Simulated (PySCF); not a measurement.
Al2(mu-OMe)2(Cl)4 (C2H6Al2Cl4O2), SMILES C[O][Al]([Cl])[Cl].C[O][Al]([Cl])[Cl] (of the two monomers; the molecule is their bridged dimer), neutral, multiplicity 1. Atoms are numbered in the order given.

```xyz
16

Al     0.0000     0.0000     1.4019
Al     0.0000     0.0000    -1.4019
O     -1.0879    -0.5340     0.0000
C     -2.1042    -1.5517     0.0000
H     -1.9856    -2.1861     0.9004
H     -3.1056    -1.0780     0.0000
H     -1.9856    -2.1861    -0.9004
Cl     0.6267    -1.7022     2.4864
Cl    -0.6267     1.7022     2.4864
O      1.0879     0.5340     0.0000
C      2.1042     1.5517     0.0000
H      1.9856     2.1861    -0.9004
H      1.9856     2.1861     0.9004
H      3.1056     1.0780     0.0000
Cl     0.6267    -1.7022    -2.4864
Cl    -0.6267     1.7022    -2.4864
```
Charge 0, spin multiplicity 1.

Geometry optimised at PBE-D3(BJ)/def2-SVP. The isomer is the one that the SMILES or the coordinates give; other isomers of the formula were not compared. The values are those of a single conformer.

Method: M06-2X/def2-SVP (PySCF).

ESP charges are fitted to the potential on shells at 1.4 to 2.0 van der Waals radii. Atomic charges (e):

| atom | meta-Löwdin | Löwdin | ESP fit | Mulliken | IAO |
|---|---|---|---|---|---|
| Al1 | 0.93 | 0.14 | 0.49 | 0.89 | 1.07 |
| Al2 | 0.93 | 0.14 | 0.49 | 0.89 | 1.07 |
| O3 | -0.60 | -0.21 | -0.26 | -0.67 | -0.64 |
| C4 | … | 0.10 | -0.09 | 0.13 | -0.16 |
| H5 | … | 0.04 | 0.10 | 0.08 | 0.15 |
| H6 | … | 0.04 | 0.12 | 0.08 | 0.15 |
| H7 | … | 0.04 | 0.10 | 0.08 | 0.15 |
| Cl8 | … | -0.07 | -0.23 | -0.29 | -0.36 |
| Cl9 | … | -0.07 | -0.23 | -0.29 | -0.36 |
| O10 | -0.60 | -0.21 | -0.26 | -0.67 | -0.64 |
| C11 | … | 0.10 | -0.09 | 0.13 | -0.16 |
| H12 | … | 0.04 | 0.10 | 0.08 | 0.15 |
| H13 | … | 0.04 | 0.10 | 0.08 | 0.15 |
| H14 | … | 0.04 | 0.12 | 0.08 | 0.15 |
| Cl15 | … | -0.07 | -0.23 | -0.29 | -0.36 |
| Cl16 | … | -0.07 | -0.23 | -0.29 | -0.36 |

Fill in the missing entries. (The exact figures need the calculation; the answer reports its results.)


- C4, meta-Löwdin: -0.05
- H5, meta-Löwdin: 0.12
- H6, meta-Löwdin: 0.12
- H7, meta-Löwdin: 0.12
- Cl8, meta-Löwdin: -0.31
- Cl9, meta-Löwdin: -0.31
- C11, meta-Löwdin: -0.05
- H12, meta-Löwdin: 0.12
- H13, meta-Löwdin: 0.12
- H14, meta-Löwdin: 0.12
- Cl15, meta-Löwdin: -0.31
- Cl16, meta-Löwdin: -0.31
